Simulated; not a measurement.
The numbers below are computed, except where a source is named.
Q: These are the eigenvalues of the occupied orbitals of an atom or ion with whole-number occupations (eV). Code: a radial shooting solver on a logarithmic mesh with Libxc functionals. Model: scalar-relativistic Kohn-Sham, r2SCAN, spin-polarised, spherical densities, finite nucleus; meta-GGA in the generalised Kohn-Sham scheme; Fermi nuclear charge, rms radius of each element as measured or else 0.836 A^(1/3) + 0.57 fm.

| orbital | eigenvalue |
|---|---|
| 1s up | -107128.0 |
| 1s down | -107128.0 |
| 2s up | -19824.04 |
| 2s down | -19824.04 |
| 2p up | -16655.31 |
| 2p down | -16655.31 |
| 3s up | -4968.396 |
| 3s down | -4968.390 |
| 3p up | -4077.538 |
| 3p down | -4077.532 |
| 3d up | -3261.209 |
| 3d down | -3261.203 |
| 4s up | -1253.571 |
| 4s down | -1253.556 |
| 4p up | -961.0628 |
| 4p down | -961.0463 |
| 4d up | -650.9938 |
| 4d down | -650.9753 |
| 4f up | -317.9800 |
| 4f down | -317.9622 |
| 5s up | -280.9958 |
| 5s down | -280.9708 |
| 5p up | -192.8701 |
| 5p down | -192.8385 |
| 5d up | -95.8802 |
| 5d down | -95.8142 |
| 6s up | -55.5240 |
| 6s down | -55.4589 |
| 6p up | -34.4291 |
| 6p down | -34.3306 |
| 7s up | -15.0468 |

Which element is it, and in what charge state? The configuration may be excited. Open shells, if any, are filled with parallel spins first.

A: Z = 89, actinium, charge +2: Ac2+ in [Rn] 7s1. The list shows which subshells hold electrons but not how many an open one holds; the 1s level, -3936.9 hartree, gives Z - s = 88.7 by -(Z - s)^2/2, which with screening and relativity narrows Z to a few neighbours, and the depths of the outer levels then fix element, charge and occupations together.

The calculation behind this needed 0.26 s of wall time on one thread (processor not recorded).
